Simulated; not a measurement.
Species: Cf4+. Configuration: [Rn] 5f8. Method: scalar-relativistic Kohn-Sham, r2SCAN, spin-unpolarised, spherical densities, finite nucleus; meta-GGA in the generalised Kohn-Sham scheme; Fermi nuclear charge, rms radius 5.84 fm (estimated from 0.836 A^(1/3) + 0.57 fm); computed with a radial shooting solver on a logarithmic mesh with Libxc functionals.

Unscreened Slater integrals over Kohn-Sham orbitals (hartree).

F0(5f,5f): 0.84185
F2(5f,5f): 0.42141
F4(5f,5f): 0.27623
F6(5f,5f): 0.20319
F0(5f,6p): 0.65957
F2(5f,6p): 0.28990
G2(5f,6p): 0.18070
G4(5f,6p): 0.13581
F0(5f,6s): 0.75364
G3(5f,6s): 0.22975
F0(5f,5d): 0.96663
F2(5f,5d): 0.46783
F4(5f,5d): 0.30436
G1(5f,5d): 0.56349
G3(5f,5d): 0.34936
G5(5f,5d): 0.24985
F0(6p,6p): 0.58094
F2(6p,6p): 0.31999
F0(6p,6s): 0.63077
G1(6p,6s): 0.39362
F0(6p,5d): 0.70605
F2(6p,5d): 0.23707
G1(6p,5d): 0.067626
G3(6p,5d): 0.065404
F0(6s,6s): 0.70406
F0(6s,5d): 0.82801
G2(6s,5d): 0.14066
F0(5d,5d): 1.1671
F2(5d,5d): 0.61786
F4(5d,5d): 0.42185

Derived for the open shells (J is the average intra-shell exchange parameter used in DFT+U). 5f: F4/F2 = 0.655, F6/F2 = 0.482, J = (286 F2 + 195 F4 + 250 F6)/6435 = 0.03499 hartree.

Cost: the run behind this took 0.16 s on one thread (processor not recorded).
